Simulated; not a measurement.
Minus the highest occupied eigenvalue as an estimate of the ionisation energy, Sn20+ to Sn39+. The LB94 potential has the -1/r tail that LDA and GGA lack but no energy functional. Method: scalar-relativistic Kohn-Sham, LB94 model potential, spin-polarised, spherical densities, finite nucleus; open shells are filled with parallel spins first (spin-orbit coupling, left out, can overturn this in heavy ions); Fermi nuclear charge, rms radius 4.6519 fm; computed with a radial shooting solver on a logarithmic mesh with Libxc functionals.

species	configuration	HOMO	-e(HOMO) (eV)	<r> (bohr)	IE, NIST (eV)	kind
Sn20+	[Ar] 3d10 4s2	4s	618.52	0.710	608	theory
Sn21+	[Ar] 3d10 4s1	4s up	652.10	0.703	642.4	semi-emp.
Sn22+	[Ar] 3d10	3d	1123.1	0.305	1127	theory
Sn23+	[Ar] 3d9	3d down	1193.7	0.301	1195	theory
Sn24+	[Ar] 3d8	3d down	1265.7	0.297	1269	theory
Sn25+	[Ar] 3d7	3d down	1339.1	0.293	1347	theory
Sn26+	[Ar] 3d6	3d down	1413.8	0.289	1421	theory
Sn27+	[Ar] 3d5	3d up	1506.0	0.285	1508	theory
Sn28+	[Ar] 3d4	3d up	1584.8	0.281	1596	theory
Sn29+	[Ar] 3d3	3d up	1665.0	0.277	1676	theory
Sn30+	[Ar] 3d2	3d up	1746.4	0.274	1763	theory
Sn31+	[Ar] 3d1	3d up	1829.1	0.270	1844	theory
Sn32+	[Ar]	3p	2088.1	0.302	2074	semi-emp.
Sn33+	[Ne] 3s2 3p5	3p down	2163.5	0.299	2142	semi-emp.
Sn34+	[Ne] 3s2 3p4	3p down	2239.5	0.297	2227	semi-emp.
Sn35+	[Ne] 3s2 3p3	3p up	2328.1	0.295	2326	semi-emp.
Sn36+	[Ne] 3s2 3p2	3p up	2406.2	0.292	2443	semi-emp.
Sn37+	[Ne] 3s2 3p1	3p up	2484.9	0.290	2499	semi-emp.
Sn38+	[Ne] 3s2	3s	2693.2	0.297	2687	semi-emp.
Sn39+	[Ne] 3s1	3s up	2774.4	0.295	2762.5	semi-emp.

Reference values: NIST Atomic Spectra Database (exp. = measured, semi-emp. = semi-empirical, theory = theoretical value adopted there). Open shells are spherical and high-spin; term and fine-structure splittings are not resolved. Spin-orbit splitting is averaged out at the scalar-relativistic level.

Cost: 20 timed runs behind this needed 0.09 to 0.16 s of wall time each (median 0.12 s), on one thread (processor not recorded).
